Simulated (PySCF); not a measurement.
Several orderings of computed values.

Species are written as SMILES; each is one conformer at its optimised geometry, gas phase, non-relativistic unless stated. Electronic properties by PySCF.

Dipoles, sizes and rotational constants follow the conformer. The torsions of the flexible species, by atom-mapped SMILES:
- `[CH:1]#[C:2][C:3](=[CH2:4])[c:5]1[cH:6][o:7][n:8][c:9]1[F:10]`: C2–C3–C5–C6 0°
- `[CH3:1][S:2][c:3]1[cH:4][c:5]([CH3:6])[n:7][n:8][n:9]1`: C1–S2–C3–C4 180°
- `[CH3:1][c:2]1[cH:3][s:4][c:5]([C:6](=[O:7])[Cl:8])[cH:9]1`: S4–C5–C6–O7 2°
- `[CH3:1][CH:2]([CH3:3])[S:4][SiH3:5]`: C1–C2–S4–Si5 160°
- `[CH3:1][C:2]#[C:3]/[C:4]([F:5])=[C:6](\[C:7]#[N:8])[CH:9]=[O:10]`: C4–C6–C9–O10 180°
- `[CH2:1]=[N:2][SiH2:3][Si@@H:4]([C:5]#[N:6])[O:7][CH3:8]`: C1–N2–Si3–Si4 -117°, N2–Si3–Si4–C5 64°, Si3–Si4–O7–C8 -175°
- `[O:1]=[C:2]=[N:3][c:4]1[cH:5][cH:6][c:7]([F:8])[cH:9][cH:10]1`: C2–N3–C4–C5 179°
- `[O:1]=[C:2]=[P:3][c:4]1[cH:5][cH:6][s:7][cH:8]1`: C2–P3–C4–C5 1°
- `[CH2:1]=[CH:2][N:3]([CH3:4])[C:5](=[O:6])/[CH:7]=[CH:8]\[F:9]`: C1–C2–N3–C4 -9°, C2–N3–C5–O6 171°, N3–C5–C7–C8 -61°

**Question.** Rank by static isotropic polarisability, lowest first (CAM-B3LYP/def2-SVPD at GFN2-xTB geometries).
A. `CSC1=NN=NC(C)=C1`
B. `S(C(C)C)[SiH3]`
C. `CC1=C(C)[PH2+]C=C1`
D. `CC#C/C(F)=C(\C#N)C=O`
E. `C#CC(=C)c1conc1F`
F. `Cc1csc(C(=O)Cl)c1`

**Answer.** C (83.5 au), B (86.1 au), E (89.1 au), D (99.7 au), A (101.4 au), F (106.7 au).

**Question.** By how much do the two ends of that ranking differ?

**Answer.** By 23.2 au, between `Cc1csc(C(=O)Cl)c1` and `CC1=C(C)[PH2+]C=C1`.

**Question.** Rank by dipole moment, lowest first (B3LYP/def2-SVPD at GFN2-xTB geometries).
A. `O=C=Nc1ccc(F)cc1`
B. `O=C=Pc1ccsc1`
C. `N#C[Si@@H](OC)[SiH2]N=C`
D. `[SiH3][SiH]([SiH3])[SiH3]`
E. `ClCCl`

**Answer.** D (0.22 D), A (0.98 D), B (1.39 D), E (1.68 D), C (2.57 D).

**Question.** Give the two extremes of that set in atomic units.

**Answer.** `[SiH3][SiH]([SiH3])[SiH3]`: 0.09 au; `C=N[SiH2][Si@@H](C#N)OC`: 1.01 au.

**Question.** Rank by HOMO–LUMO gap, highest first (CAM-B3LYP/def2-SVPD at GFN2-xTB geometries).
A. `Cc1csc(C(=O)Cl)c1`
B. `CC(C)S[SiH3]`
C. `CC1=C(C)[PH2+]C=C1`
D. `C=CN(C)C(=O)/C=C\F`
E. `C#CC(=C)c1conc1F`

**Answer.** B (9.08 eV), D (8.15 eV), E (7.92 eV), A (7.35 eV), C (7.15 eV).

**Question.** Rank by HOMO energy, highest first (CAM-B3LYP/def2-SVPD at GFN2-xTB geometries).
A. `c1(SC)cc(C)nnn1`
B. `CC(C)S[SiH3]`
C. `[PH2+]1C=CC(C=C1)C`
D. `ClC(c1scc(C)c1)=O`

**Answer.** B (-8.07 eV), A (-8.32 eV), D (-8.70 eV), C (-13.91 eV).

**Question.** By how much do the two ends of that ranking differ?

**Answer.** By 5.84 eV, between `CC(C)S[SiH3]` and `CC1C=C[PH2+]C=C1`.

**Question.** Rank by lowest triplet excitation (Tamm–Dancoff), highest first (TDA CAM-B3LYP/def2-SVPD at GFN2-xTB geometries).
A. `Cc1csc(C(=O)Cl)c1`
B. `CC1=C(C)[PH2+]C=C1`
C. `CC#C/C(F)=C(\C#N)C=O`
D. `CC1C=C[PH2+]C=C1`
E. `C(/C(=O)N(C=C)C)=C/F`
F. `CC(C)S[SiH3]`

**Answer.** F (5.27 eV), D (4.31 eV), E (3.96 eV), A (3.12 eV), C (2.71 eV), B (2.43 eV).

**Question.** Give the two extremes of that set in kJ/mol.

**Answer.** `CC1=C(C)[PH2+]C=C1`: 235 kJ/mol; `CC(C)S[SiH3]`: 509 kJ/mol.

**Question.** Rank by lowest singlet excitation, highest first (TDDFT CAM-B3LYP/def2-SVPD at GFN2-xTB geometries).
A. `CC#C/C(F)=C(\C#N)C=O`
B. `CC1C=C[PH2+]C=C1`
C. `CC1=C(C=C[PH2+]1)C`
D. `C#CC(=C)C1=CON=C1F`
E. `c1sc(cc1C)C(=O)Cl`
F. `C=CN(C)C(=O)/C=C\F`
G. `C(S[SiH3])(C)C`

**Answer.** B (6.36 eV), G (5.68 eV), D (5.48 eV), F (5.20 eV), E (4.55 eV), C (3.92 eV), A (3.64 eV).

Wall times: TDDFT CAM-B3LYP/def2-SVPD (8 runs, 14 to 17 atoms), 42 s to 2.9 min each; TDDFT B3LYP/def2-SVPD (5 runs, 5 to 16 atoms), 3 to 91 s each. They ran on one thread of various Arm Neoverse and Intel Xeon processors (where recorded). The times give a sense of scale, and aren't a controlled comparison. Some hosts were shared with other jobs, which can slow a run.
